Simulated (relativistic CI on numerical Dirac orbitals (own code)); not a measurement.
# Energy levels of Pu VIII

Computed by Dirac-Coulomb-Breit CI, KLI orbitals optimised for each configuration, model QED, unscaled Slater integrals (own radial code, finite nucleus).

Configurations in the expansion (outside the closed core [Xe] 4f14 5d10): 5f3 6s2 6p4, 5f 6s2 6p6, 5f2 6s2 6p5, 5f3 6s 6p5, 5f 6s2 6p5 6d, 5f3 6p6, 5f2 6s2 6p4 7s, 5f 6s2 6p5 7s, 5f2 6s 6p6, 5f 6s2 6p4 6d 7s, 5f 6s2 6p5 7p, 5f 6s2 6p4 7s2, 5f 6s2 6p5 6f, 5f 6s2 6p4 7s 7p, 5f 6s2 6p5 5g. The list is cut by size and lacks configurations that can hold low levels.

The lowest level is 5f 6s2 6p6 2F°_5/2, with 96 % of that term; Hund's rules for 5f 6s2 6p6 give 2F° with J = 5/2, in agreement.

```
No.  Configuration  Term     J  E (cm⁻¹)   %  Next component (%)  Lifetime (s)      jj configuration (%)
  1     5f 6s2 6p6   2F°   5/2       0.0  96   2 5f2 6s2 6p5 2F°                              5f5/2 (96)
  2     5f 6s2 6p6   2F°   7/2   10668.9  96   2 5f2 6s2 6p5 2F°      7.16e-02                5f7/2 (96)
  3    5f2 6s2 6p5   4G°   5/2   51177.8  87               8 2F°      6.20e+00      5f5/2^2 6p3/2^3 (88)
  4    5f2 6s2 6p5   4G°   7/2   56616.0  70              15 4H°      1.88e-01      5f5/2^2 6p3/2^3 (65)
  5    5f2 6s2 6p5   2I°  11/2   62428.1  44              39 4I°      6.22e+01      5f5/2^2 6p3/2^3 (94)
  6    5f2 6s2 6p5   4G°   9/2   63649.2  53              32 4H°      7.98e-02  5f5/2 5f7/2 6p3/2^3 (60)
  7    5f2 6s2 6p5   4D°   3/2   63855.6  47              29 4F°      3.49e-01      5f5/2^2 6p3/2^3 (85)
  8    5f2 6s2 6p5   4F°   5/2   65642.3  43              22 4D°      1.50e-01      5f5/2^2 6p3/2^3 (68)
  9    5f2 6s2 6p5   4D°   1/2   66080.9  87               8 2P°      2.24e+00      5f5/2^2 6p3/2^3 (68)
 10    5f2 6s2 6p5   2H°   9/2   66453.1  36              17 4I°      2.69e-01      5f5/2^2 6p3/2^3 (60)
 11    5f2 6s2 6p5   4I°  13/2   68556.6  73              22 2I°      1.69e-01  5f5/2 5f7/2 6p3/2^3 (98)
 12    5f2 6s2 6p5   4D°   7/2   68585.2  24              23 4F°      5.02e-02  5f5/2 5f7/2 6p3/2^3 (70)
 13    5f2 6s2 6p5   4G°  11/2   70511.1  60              20 4H°      1.26e-01  5f5/2 5f7/2 6p3/2^3 (71)
 14    5f2 6s2 6p5   2F°   5/2   71476.0  37              35 4D°      6.58e-02  5f5/2 5f7/2 6p3/2^3 (87)
 15    5f2 6s2 6p5   4G°   7/2   72232.8  38              25 2F°      3.05e-02  5f5/2 5f7/2 6p3/2^3 (51)
 16    5f2 6s2 6p5   4I°  15/2   73872.5  94               5 2K°      2.92e-01      5f7/2^2 6p3/2^3 (66)
 17    5f2 6s2 6p5   2G°   7/2   74771.2  47              14 4F°      6.39e-02  5f5/2 5f7/2 6p3/2^3 (47)
 18    5f2 6s2 6p5   4F°   9/2   75692.3  41              23 2H°      3.95e-02  5f5/2 5f7/2 6p3/2^3 (90)
 19    5f2 6s2 6p5   4H°  11/2   77093.7  33              31 2I°      2.86e-02  5f5/2 5f7/2 6p3/2^3 (96)
 20    5f2 6s2 6p5   2D°   3/2   77877.7  38              35 4D°      8.88e-03  5f5/2 5f7/2 6p3/2^3 (79)
 21    5f2 6s2 6p5   2H°  11/2   80502.7  74              15 4G°      2.18e-02      5f7/2^2 6p3/2^3 (53)
 22    5f2 6s2 6p5   4G°   9/2   80632.8  48              34 2G°      2.29e-02  5f5/2 5f7/2 6p3/2^3 (94)
 23    5f2 6s2 6p5   2G°   7/2   80659.1  48              19 4H°      2.77e-03  5f5/2 5f7/2 6p3/2^3 (86)
 24    5f2 6s2 6p5   4P°   5/2   82038.1  50              25 2F°      4.64e-02  5f5/2 5f7/2 6p3/2^3 (75)
 25    5f2 6s2 6p5   4P°   3/2   84682.5  33              30 2P°      1.23e-02  5f5/2 5f7/2 6p3/2^3 (50)
 26    5f2 6s2 6p5   2G°   9/2   85004.2  49              24 4F°      1.18e-02      5f7/2^2 6p3/2^3 (80)
 27    5f2 6s2 6p5   4H°  13/2   85052.1  62              32 2I°      3.49e-02      5f7/2^2 6p3/2^3 (70)
 28    5f2 6s2 6p5   4G°  11/2   87869.7  54              31 2H°      2.68e-02      5f7/2^2 6p3/2^3 (67)
 29    5f2 6s2 6p5   2F°   5/2   88279.9  56              14 4G°      1.73e-03  5f5/2 5f7/2 6p3/2^3 (67)
 30    5f2 6s2 6p5   2K°  15/2   90118.4  92               5 4I°      6.06e-02  5f5/2 5f7/2 6p3/2^3 (65)
```

Energies count from the lowest computed level; ° marks odd parity; lifetimes are radiative, by E1, M1, E2 decay to levels of this space only. Filled j subshells are mostly left out of the jj labels.

The mean weight of the leading LS term, summed over parents, in these 30 levels is 57 %, and that of the leading jj configuration (from the same eigenvectors) 75 %, so jj coupling describes them better and the LS labels are nominal.

At this charge configurations can still be misplaced by up to about 7 % of their energy. Levels and lines within the n = 5 or 6 shells can be off by up to 10 % or somewhat more, and those that change n by about 2 %, since core polarisation is missing. Levels that differ in their count of f electrons can be misplaced by several ten thousand cm⁻¹, since the correlation energy of f electrons is missing or only estimated; rates across such gaps can be off by orders of magnitude. The computed lowest level isn't the tabulated ground level, which NIST ASD gives as 5f3 6p4 °.

LS names give the leading component of a level, which can be under half, so a name can repeat, a term be missing and a line seem to break the LS rules.

The run behind this took 3.1 s of wall time on one thread (processor not recorded).
